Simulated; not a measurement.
Am94+, 1 electrons, occupied as 1s1. Calculated with a radial shooting solver on a logarithmic mesh with Libxc functionals: Dirac Kohn-Sham, exchange-only PBE, spin-unpolarised, spherical densities, finite nucleus; Fermi nuclear charge, rms radius 5.9048 fm.

Radial electron density D(r) = 4 pi r^2 rho(r):

r (bohr)   D(r) (e/bohr)
0.0005297          4.729
0.0006118          5.762
0.0007122          7.073
0.0008225          8.558
0.0009499          10.31
0.001097           12.38
0.001277           14.93
0.001475           17.73
0.001703           20.92
0.001967           24.53
0.00229            28.75
0.002645           33.11
0.003055           37.74
0.003528           42.49
0.004107           47.42
0.004743           51.76
0.005477           55.44
0.006326           58.11
0.007364           59.43
0.008505           58.94
0.009822           56.52
0.01134            52.14
0.01321            45.62
0.01525            38.11
0.01761            29.98
0.02034            22.01
0.02368            14.56
0.02735            8.944
0.03158            4.935
0.03648            2.405
0.04246           0.9631
0.04904           0.3411

D(r) has 1 maximum, at r = 0.00760 bohr.

The calculation behind this took 0.01 s of wall time on one thread (processor not recorded).
